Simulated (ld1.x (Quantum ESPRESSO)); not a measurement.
## bismuth: TM pseudisation with PBE, fully relativistic reference atom.

* Element: bismuth
* Generator: ld1.x (Quantum ESPRESSO) 7.5
* Type: norm-conserving Troullier–Martins (Kleinman–Bylander form)
* Functional: PBE
* Relativity: fully relativistic
* Frozen core: [Kr] 4d10 4f14
* Valence charge: 23
* Reference configuration: 5s2 5p6 5d10 6s2 6p1 (charge +2)
* Partial waves: 5s (bound): rc 0.80 bohr; 5p (bound): rc 1.55 bohr; 5f channel at 0.3 Ry: rc 1.50 bohr; 5d (bound): rc 1.15 bohr
* Local potential: the d channel
* Core correction: Bessel-smoothed model core inside 0.45 bohr

Open shells are filled in proportion to 2j + 1 (rel_dist='average').

Occupied shells without a wave of their own: 6p, 6s. They enter only through the test configuration that unscreens the potential, and ld1.x also counts them in the model core charge.

All-electron outer shells of the reference configuration (PBE, scalar-relativistic, ld1.x):

| shell | level (eV) | outermost node (bohr) | outermost maximum (bohr) |
| --- | --- | --- | --- |
| 5s | -175.36 | 0.44 | 0.77 |
| 4f | -170.21 | – | 0.34 |
| 5p | -113.42 | 0.48 | 0.86 |
| 5d | -44.53 | 0.51 | 1.03 |
| 6s | -30.71 | 0.98 | 1.83 |
| 6p | -19.19 | 1.14 | 2.27 |

Question: Does this generation succeed?

Answer: No. ld1.x (Quantum ESPRESSO) 7.5 stopped with "run_pseudo: Errors in PS-KS equation": the pseudo-atom solver did not find the valence states with the expected number of nodes, which is the usual sign of a ghost state. Before that it printed "Warning: n=2, l=0 expected 1 nodes, found 2".

Run time: the run behind this lasted 0.84 s of wall time on one thread (processor not recorded).
